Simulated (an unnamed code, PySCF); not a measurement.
Molecule: C4H5, charge 0, multiplicity 2. It need not be the lowest isomer of its formula. SMILES: CC1=C[CH]1
Geometry from a B3LYP-D3(BJ)/def2-TZVP (unnamed code) optimisation:
```
C
C 1 1.3114
H 2 1.0758 1 148.84
C 1 1.4490 2 63.60 3 178.42
H 4 1.0902 1 129.72 2 114.82
C 1 1.4702 2 150.29 3 -0.61
H 6 1.0899 1 112.05 2 1.58
H 6 1.0931 7 109.08 1 122.22
H 6 1.0937 7 109.09 8 116.17
```
Charge 0, spin multiplicity 2.

Quantity: atomisation energy (electronic, to ground-state atoms), in kJ/mol. Correlated levels leave the core frozen unless marked. UHF or UKS for open shells. No spin-orbit coupling. No relativistic terms. The coupled-cluster limit lacks core correlation, which all-electron functionals hold. CBS marks a two-point X^-3 extrapolation of the correlation energy; Hartree-Fock from the larger set. [CCSD(T)-MP2]/basis is that difference in the basis named.

```
level                                                                 program  atomisation energy (kJ/mol)
-------------------------------------------------------------  --------------  ---------------------------
revPBE/def2-TZVPD                                                     unnamed                       3656.6
PBE0-D3(BJ)/def2-TZVPD                                        unnamed + dftd3                       3731.3
BHLYP-D3(BJ)/def2-TZVPD                                       unnamed + dftd3                   (withheld)
TPSSh/def2-TZVPD                                                        PySCF                   (withheld)
B2GP-PLYP-D3(BJ)/def2-TZVPD                                   unnamed + dftd3                       3628.0
CCSD(T) with core electrons/cc-pwCVTZ                                 unnamed                   (withheld)
RI-MP2/CBS(aug-cc-pVTZ,aug-cc-pVQZ)+[CCSD(T)-MP2]/aug-cc-pVTZ         unnamed                       3650.5
```

Problem. Some entries are withheld; supply them.

Solution. 
- BHLYP-D3(BJ)/def2-TZVPD, atomisation energy (kJ/mol): 3566.2
- TPSSh/def2-TZVPD, atomisation energy (kJ/mol): 3690.3
- CCSD(T) with core electrons/cc-pwCVTZ, atomisation energy (kJ/mol): 3582.3
